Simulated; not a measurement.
Single points on Cu(SMe2)(OMe) (C₃H₉CuOS).

```yaml
crystal:
  periodic: [false, false, false]
  atoms:
    - {symbol: Cu, position_ang: [0.032663, 0.412279, -0.660932]}
    - {symbol: S, position_ang: [0.045946, 0.185246, 1.459411]}
    - {symbol: C, position_ang: [1.396511, -0.983806, 1.830199]}
    - {symbol: C, position_ang: [-1.387932, -0.870314, 1.857402]}
    - {symbol: H, position_ang: [1.295314, -1.898168, 1.228916]}
    - {symbol: H, position_ang: [1.393297, -1.222073, 2.904333]}
    - {symbol: H, position_ang: [2.334507, -0.476007, 1.568833]}
    - {symbol: H, position_ang: [-1.373508, -1.789188, 1.254656]}
    - {symbol: H, position_ang: [-1.383455, -1.108847, 2.931505]}
    - {symbol: H, position_ang: [-2.286039, -0.287154, 1.613782]}
    - {symbol: O, position_ang: [0.021174, 0.476479, -2.430358]}
    - {symbol: C, position_ang: [-0.013844, 1.626267, -3.196096]}
    - {symbol: H, position_ang: [-0.930675, 2.246764, -3.050436]}
    - {symbol: H, position_ang: [0.007538, 1.372404, -4.279815]}
    - {symbol: H, position_ang: [0.848504, 2.316109, -3.031399]}
basis:
  gaussian: {orbitals: def2-TZVPD, initial_orbitals: start.molden}
hamiltonian: {xc: pbe, dispersion: d4}
scf: {omitted_lower_state_checks: [starts]}
output: {orbitals: {seedname: orbitals}}
```

The file start.molden holds the orbitals of an earlier run on this structure, at another level or in another basis.

```sh
$ dft run in.yaml --threads 4 --pin off --events-out ev --progress --plain --max-ram 8704MiB
```

It prints (some lines left out):

```
Functional definition: PBE
1927 factors; their error is unknown
mean field evaluation 1: about -60766.2796 eV, gradient 1.7e1 eV
mean field evaluation 2: about -60766.6292 eV, gradient 6.9e-1 eV
mean field evaluation 4: about -60766.5652 eV, gradient 5.5e-1 eV
mean field evaluation 8: about -60766.5656 eV, gradient 1.9e-5 eV
mean field -60766.56563587 eV, -2233.1300980608 hartree, gradient 1.9e-5 eV, S^2 0.000000; 0 other end points of the search recorded, 0 dependent functions left out
reference -60766.56570931 eV, -2233.1301007595 hartree; 40, 40 occupied and 286, 286 virtual orbitals, 1927 factors
Total energy: -60766.89401773 eV, -2233.1421658713 hartree
Checks for a lower state left out: starts
```

Run time 7 s (4 threads of Arm Neoverse V1 on a shared host).

First input, but with `hamiltonian: {xc: {name: B3LYP}, dispersion: d4}` (abridged; 12 s):

```
Functional definition: B3LYP
mean field -60786.48715316 eV, -2233.8622003177 hartree, gradient 6.6e-5 eV, S^2 0.000000
Total energy: -60787.01651306 eV, -2233.8816539355 hartree
Checks for a lower state left out: starts
```

First input, but with `gaussian: {orbitals: def2-TZVP, initial_orbitals: start.molden}`, `hamiltonian: {xc: pbe}`, `correlation: {method: rpa, frozen_orbitals: {C: 1, Cu: 9, H: 0, O: 1, S: 5}}` and without the key `output` (abridged; 11 s):

```
Functional definition: PBE
mean field -60766.44555738 eV, -2233.1256852574 hartree, gradient 1.6e-6 eV, S^2 0.000000
18 core orbitals not correlated: weight in the atoms' cores, before any rotation towards them, 1.000 or more for the frozen orbitals, at most 0.000 for the correlated occupied ones
Total energy: -60742.20622737 eV, -2232.2349063096 hartree
Checks for a lower state left out: starts
```

As the first input, with `gaussian: {orbitals: def2-TZVP, initial_orbitals: start.molden}`, `hamiltonian: {xc: {name: PBE-QIDH}}`, `correlation: {frozen_orbitals: {C: 1, Cu: 9, H: 0, O: 1, S: 5}}` and without the key `output` (abridged; 11 s):

```
Functional definition: PBE-QIDH
mean field -60742.12191192 eV, -2232.2318077742 hartree, gradient 2.9e-6 eV, S^2 0.000000
18 core orbitals not correlated: weight in the atoms' cores, before any rotation towards them, 1.000 or more for the frozen orbitals, at most 0.000 for the correlated occupied ones
second order -43.28095408 eV of doubles, -0.00000000 eV of singles
Total energy: -60756.54891464 eV, -2232.7619903451 hartree
Checks for a lower state left out: starts
```

As the first input, with `gaussian: {orbitals: def2-TZVP, initial_orbitals: start.molden}`, `hamiltonian: {xc: {name: wB97X-V}}` (abridged; 16 s):

```
Functional definition: wB97X-V
mean field -60776.61390254 eV, -2233.4993650498 hartree, gradient 2.7e-5 eV, S^2 0.000000
Total energy: -60776.61389967 eV, -2233.4993649442 hartree
Checks for a lower state left out: starts
```

The first input with `gaussian: {orbitals: STO-3G}`, `hamiltonian: {xc: hf}` (abridged; 0.9 s):

```
Functional definition: HF
mean field evaluation 16: about -59991.6638 eV, gradient 2.4e-1 eV
a density is far from that of the atoms, so the factors are made again for it
mean field evaluation 32: about -59991.6635 eV, gradient 1.4e-3 eV
mean field -59991.66348118 eV, -2204.6529691234 hartree, gradient 4.3e-5 eV, S^2 0.000000
Total energy: -59991.66348118 eV, -2204.6529691234 hartree
Checks for a lower state left out: starts
```

As the first input, with `hamiltonian: {xc: pbe0, dispersion: d4}` (abridged; 11 s):

```
Functional definition: PBE0
mean field -60767.63681928 eV, -2233.1694633248 hartree, gradient 1.4e-5 eV, S^2 0.000000
Total energy: -60767.91552783 eV, -2233.1797056751 hartree
Checks for a lower state left out: starts
```

Geometry: r2SCAN-D4/def2-SVP.

B3LYP takes the VWN-RPA correlation. Correlated methods freeze 18 core orbitals.
